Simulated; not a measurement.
C₄H₉AsCuN⁻, that is Cu(AsMe3)(CN) with one electron more. Charge -1, multiplicity 2. Geometry r2SCAN-D4/def2-SVP, that of the neutral singlet; atoms count from 1.

```xyz
16

Cu    0.302    1.211   -1.918
As    0.004    0.007   -0.010
C     1.470   -1.153    0.533
C    -0.310    1.020    1.622
C    -1.496   -1.233    0.012
H     1.216   -1.684    1.463
H     2.374   -0.547    0.689
H     1.672   -1.882   -0.265
H     0.547    1.684    1.808
H    -1.210    1.638    1.499
H    -0.443    0.340    2.477
H    -2.430   -0.677   -0.155
H    -1.376   -1.964   -0.801
H    -1.547   -1.759    0.977
C     0.539    2.191   -3.473
N     0.688    2.810   -4.456
```

The highest occupied level of the charge -1 doublet lies above zero (up to 1.48 eV). By energy differences it is unbound by 0.24 eV (vertical, to the charge 0 singlet, at PBE0-D4/def2-TZVPD) and held by the finite basis.

(1) Estimate the Mulliken populations from the PBE0/def2-TZVPD orbitals of the program.

(2) Where does the spin sit?

(3) And the Mayer bond orders between bonded heavy atoms (over 0.3)?

## Answers

(1) 
```csv
atom,charge (e),spin (α − β),d electrons
Cu1,-1.35,0.57,9.85
As2,1.03,-0.06,–
C3,-0.79,0.11,–
C4,-1.20,0.56,–
C5,-1.18,0.53,–
H6,0.23,-0.01,–
H7,0.26,-0.06,–
H8,0.29,-0.08,–
H9,0.53,-0.32,–
H10,0.18,0.01,–
H11,0.28,-0.04,–
H12,0.17,0.02,–
H13,0.54,-0.33,–
H14,0.28,-0.04,–
C15,0.26,0.08,–
N16,-0.54,0.05,–
```
Mulliken values and Mayer orders depend strongly on the basis. With diffuse functions, as here, like atoms can get unlike values, and bond orders can come out too low or too high.

(2) Summed by element: Cu 0.57, As -0.06, C 1.28, H -0.84, N 0.05, of 1 unpaired in all. Largest on single atoms: Cu1 0.57, C4 0.56, C5 0.53.

(3) Cu1–As2 0.50 (2.28 Å); Cu1–C15 0.87 (1.85 Å); As2–C3 0.80 (1.95 Å); As2–C4 0.73 (1.95 Å); As2–C5 0.73 (1.95 Å); C15–N16 1.99 (1.17 Å). Values over 0.3 also appear between atoms too far apart for a bond (Cu1–C4 0.66 at 3.60 Å; Cu1–C5 0.62 at 3.60 Å; Cu1–N16 0.40 at 3.02 Å; C4–C5 0.74 at 3.01 Å); they arise where an orbital or an unpaired electron spreads over both atoms.
